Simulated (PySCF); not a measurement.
Ga(OH)2(SMe) (CH5GaO2S), SMILES C[S][Ga]([OH])[OH]. Atoms are numbered in the order given.

```xyz
10

Ga    -0.0090    -0.5984     0.0000
O      0.9935    -2.0791     0.0000
H      0.5007    -2.9093     0.0000
O     -1.8055    -0.6361     0.0000
H     -2.2087    -1.5129     0.0000
S      0.9217     1.3812     0.0000
C     -0.5987     2.4371     0.0000
H     -1.5109     1.8279     0.0000
H     -0.5808     3.0714     0.8966
H     -0.5808     3.0714    -0.8966
```

The structure is a stationary point at B3LYP-D3(BJ)/def2-SVP. The structure was generated by enumeration; whether it is a known compound was not checked. One conformer was computed; it need not be the lowest.

Vertical ionisation energy (IE) and electron affinity (EA) in eV. Rows of orbital energies are one-electron estimates. Where ΔSCF, EOM or ADC give a negative EA the extra electron is unbound and the value depends on the basis.

```json
[
 {"level": "−ε(HOMO), −ε(LUMO), B3LYP/def2-TZVP (PySCF)", "IE": "?", "EA": "?"},
 {"level": "−ε(HOMO), −ε(LUMO), PBE/def2-TZVP (PySCF)", "IE": "5.89", "EA": "1.79"}
]
```

Q: What belongs in the gaps? (Estimate from the structure and the level; the computed values follow.)

A: 
- −ε(HOMO), −ε(LUMO), B3LYP/def2-TZVP (PySCF), IE: 6.87
- −ε(HOMO), −ε(LUMO), B3LYP/def2-TZVP (PySCF), EA: 1.22
